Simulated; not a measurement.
A set of 12 reactions (group exchange), with CCSD(T)/CBS values in kJ/mol:

```
                                                   reaction     ΔE
  `O[Si](O)(F)[SiH3]` + `C=C` → `C=C[Si](O)(O)[SiH3]` + H–F  150.7
       `OC[SiH2][AsH2]` + `C=C` → `C=C[SiH2][AsH2]` + CH₃OH  -17.6
                         `BB(F)OC` + CH₄ → `BB(C)F` + CH₃OH  143.7
              `FC[SiH2]CS` + `FCSS` → `SC[SiH2]SS` + `FCCF`  -82.6
          `[SH][Mg][SH]` + `CC=N` → `[MgH][SH]` + `CC(=N)S`  154.7
           `CO[SiH](Br)OC` + `C#C` → `C#C[SiH](OC)OC` + HBr   63.2
      `C[SiH2][Te]B(O)O` + `C=C` → `C=C[Te][SiH2]C` + `OBO`   69.0
      `[SiH3][CH](S)[SbH2]` + CH₄ → `C[CH](S)[SbH2]` + SiH₄   47.5
    `O[SiH2]O[SiH]1C=C1` + CH₄ → `C[SiH]1C=C1` + `O[SiH2]O`  118.8
`C[Si](C)(C)Cl` + `N#CCCC#N` → `C[Si](C)(Cl)C#N` + `CCCC#N`  -19.3
  `CO[SiH2][BH][AlH2]` + `BF` → `F[BH][AlH2]` + `B[SiH2]OC`   29.9
`C[O][SnH2][F]` + `COC(C)C` → `[CH3][SnH2][F]` + `COC(C)OC`   38.3
```

Calculated with an electronic-structure code (gas phase, PBE0-D4/def2-TZVP geometries, no zero-point term in ΔE). CBS: MP2 limit from def2 TZ/QZ plus the TZ coupled-cluster correction, frozen cores. This one scheme is used for every species. Functionals use def2-TZVPP. def2 core potentials past Kr. For As, Br, Mg, Sb, Sn, Te outer-core shells are correlated without core-valence functions, which leaves a few kJ/mol of doubt a bond. Scalar relativity is left out up to krypton. One conformer a species, not always the lowest.

(1) Give the mean, mean absolute and largest difference (level minus CCSD(T)/CBS, kJ/mol) for: PBE-D4, r2SCAN-D4, PBE0-D4, ωB97X-V, ωB97M-V, B2PLYP, PBE0, HF/def2-TZVPP, MP2/def2-TZVPP, SCS-MP2/def2-TZVPP, CCSD/def2-TZVPP, MP2/def2-QZVPP, MP2/CBS(def2), CCSD/CBS(def2). (Estimate.)

The largest T1 diagnostic in the set is 0.014, for `C[O][SnH2][F]` (customary mark 0.02).

CCSD(T)/CBS is a level of theory with its own doubt, and the functionals carry their triple-zeta basis error, so these figures describe this set and don't rank the functionals.

Results:

(1) The calculation gave: 
| level | mean | mean absolute | largest |
| --- | --- | --- | --- |
| PBE-D4 | -3.4 | 6.9 | -20.4 |
| r2SCAN-D4 | 0.5 | 3.7 | -11.5 |
| PBE0-D4 | -2.2 | 4.6 | -11.2 |
| ωB97X-V | -0.7 | 3.5 | -9.1 |
| ωB97M-V | -0.1 | 3.1 | -7.9 |
| B2PLYP | 0.0 | 3.2 | 10.3 |
| PBE0 | -2.1 | 4.1 | -10.2 |
| HF/def2-TZVPP | 2.8 | 9.3 | 30.3 |
| MP2/def2-TZVPP | -1.1 | 2.3 | 4.6 |
| SCS-MP2/def2-TZVPP | -1.2 | 3.2 | -5.8 |
| CCSD/def2-TZVPP | -0.8 | 2.6 | -6.1 |
| MP2/def2-QZVPP | 0.0 | 1.8 | -3.4 |
| MP2/CBS(def2) | 0.5 | 2.0 | 4.1 |
| CCSD/CBS(def2) | 0.7 | 1.8 | 4.9 |

Wall times of runs on species here (2 to 16 atoms): PBE-D4/def2-TZVPP single point (43 runs), 0.2 to 4.7 s each on 2 to 4 threads, plus one NVIDIA H100 GPU for 6 of the runs; B97M-V/def2-TZVPP single point (32 runs), 0.45 to 16 s each on 2 to 4 threads, plus one NVIDIA H100 GPU for 2 of the runs; MP2/def2-QZVPP single point (32 runs), 3.8 to 41 s each on 2 to 4 threads, plus one NVIDIA H100 GPU for 6 of the runs; PBE0-D4/def2-TZVP vibrational analysis (32 runs), 1.2 s to 5.2 min each on 2 to 4 threads, plus one NVIDIA H100 GPU for 2 of the runs. They ran on various AMD EPYC and Arm Neoverse processors (where recorded). Some hosts and some GPUs were shared, so the times are rough. The program was a development build.
